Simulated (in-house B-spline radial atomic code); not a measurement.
Inner levels of nobelium as electrons are removed. A shift is the extra binding of the orbital against the neutral atom ([Rn] 5f14 7s2). The density at the nucleus is averaged over the nuclear charge. Computed with a B-spline radial code for spherical atoms: Dirac-Hartree-Fock, average of the configuration, finite nuclei.

```tsv
ion	configuration	shift of 4p3/2 (eV)	shift of 3d3/2 (eV)	shift of 1s1/2 (eV)	radius of 4p3/2 (bohr)	radius of 3d3/2 (bohr)	radius of 1s1/2 (bohr)	Σ<r²> (bohr²)	change of density at nucleus (bohr⁻³)
No58+	[Kr] 4d8	2695.67	3104.95	3185.28	0.27891	0.1164	0.01162	1.6576	-13884.3
No59+	[Kr] 4d7	2776.28	3211.09	3304.41	0.27785	0.11627	0.01162	1.5622	-11495.2
No60+	[Kr] 4d6	?	?	?	?	?	?	?	?
No61+	[Kr] 4d5	2939.19	3426.13	3546.39	0.27577	0.11601	0.01162	1.3766	-6602.6
No62+	[Kr] 4d4	3021.47	3535.03	3669.22	0.27473	0.11587	0.01162	1.2864	-4098.6
No63+	[Kr] 4d3	3104.31	3644.85	3793.29	0.2737	0.11573	0.01162	1.1978	-1556.4
No64+	[Kr] 4d2	3187.7	3755.59	3918.6	0.27268	0.11559	0.01162	1.1108	1024.1
No65+	[Kr] 4d1	?	?	?	?	?	?	?	?
No66+	[Ar] 3d10 4s2 4p6	?	?	?	?	?	?	?	?
No67+	[Ar] 3d10 4s2 4p5	3443.26	4092.84	4313.82	0.26948	0.11516	0.01162	0.85936	5290
No68+	[Ar] 3d10 4s2 4p4	3530.82	4206.6	4455.91	0.26845	0.11501	0.011619	0.7784	4245.1
No69+	[Ar] 3d10 4s2 4p3	3618.87	4321.08	4599.19	0.26744	0.11487	0.011619	0.69858	3165.4
```

Question: Fill in the row of No60+.

Answer: shift of 4p3/2 (eV): 2857.46; shift of 3d3/2 (eV): 3318.15; shift of 1s1/2 (eV): 3424.78; radius of 4p3/2 (bohr): 0.27681; radius of 3d3/2 (bohr): 0.11614; radius of 1s1/2 (bohr): 0.01162; Σ<r²> (bohr²): 1.4685; change of density at nucleus (bohr⁻³): -9068.1.

Question: Fill in the row of No65+.

Answer: shift of 4p3/2 (eV): 3271.65; shift of 3d3/2 (eV): 3867.24; shift of 1s1/2 (eV): 4045.14; radius of 4p3/2 (bohr): 0.27167; radius of 3d3/2 (bohr): 0.11545; radius of 1s1/2 (bohr): 0.01162; Σ<r²> (bohr²): 1.0254; change of density at nucleus (bohr⁻³): 3643.2.

Question: Fill in the row of No66+.

Answer: shift of 4p3/2 (eV): 3356.15; shift of 3d3/2 (eV): 3979.8; shift of 1s1/2 (eV): 4172.92; radius of 4p3/2 (bohr): 0.27066; radius of 3d3/2 (bohr): 0.11531; radius of 1s1/2 (bohr): 0.01162; Σ<r²> (bohr²): 0.94148; change of density at nucleus (bohr⁻³): 6300.8.

Cost: 13 timed runs behind this needed 0.54 to 2.5 s of wall time each (median 0.63 s), on one thread (processor not recorded).
